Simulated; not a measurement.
Values are calculated unless marked as measured or tabulated.
Pt IV, configuration [Kr] 4d10 4f14 5s1.75 5p6 5d7 6d0.25 (fractional occupations, a model configuration). Level of theory: scalar-relativistic Kohn-Sham, PBEsol, spin-polarised, spherical densities, point nucleus; open shells are filled with parallel spins first (spin-orbit coupling, left out, can overturn this in heavy ions) (a radial shooting solver on a logarithmic mesh with Libxc functionals).

Normalised radial functions P(r) = r R(r), r in bohr:

r         5p down
0.000753   0.0014
0.001207   0.0031
0.001935   0.0068
0.003103   0.0148
0.004974   0.0315
0.007975   0.0652
0.01278    0.1260
0.0205     0.2153
0.03286    0.2900
0.05268    0.2193
0.08446   -0.1173
0.1354    -0.4133
0.2171     0.0254
0.348      0.6092
0.5579    -0.1617
0.8945    -1.1063
1.434     -0.7443
2.299     -0.1543
3.686     -0.0075
5.909     0.0000
9.473     0.0000

5p down: eigenvalue -92.117 eV, 3 radial nodes at r = 0.0739, 0.214, 0.525 bohr, <r> = 1.09 bohr, 90 % of the charge inside 1.57 bohr.

Timing: the run behind this took 0.35 s of wall time on one thread (processor not recorded).
